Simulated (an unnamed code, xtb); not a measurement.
One start, two levels: [TeCl2]+ (intended: bonds Te1–Cl2, Te1–Cl3), every atom displaced at random, sigma 0.20 A.

```xyz
3

Te     0.1350     0.7010     0.6002
Cl    -1.3440     0.5037    -0.6584
Cl     1.2091    -1.2046     0.0583
```
Charge +1, spin multiplicity 2.

With GFN2-xTB in xtb the first stationary point (minimum) lies 1.23 eV below the start; the intended bonds are there; point group C2v.

What does r2SCAN0/def2-TZVP with def2 ECPs, unrestricted in the unnamed code give from the same start?

The same connectivity: the first stationary point (minimum) lies 1.30 eV below the start; the intended bonds are there; point group C2v.
Bond lengths (Å): Te1–Cl2 2.236, Te1–Cl3 2.236; angles (°): Cl2–Te1–Cl3 100.8. Spin–orbit coupling is left out, which matters for heavy atoms.
GFN2-xTB: This xTB method has no spin polarisation; the multiplicity only sets the occupations.
r2SCAN0: <S²> = 0.76. Bonds are judged by distance (1.2 times the sum of covalent radii, 1.32 for bridging hydrogen, 1.5 where pieces are held stiffly; atoms across a flat four-ring of two O, N, S or halogen bridges, and doubly bridged s-block atoms, are not joined).
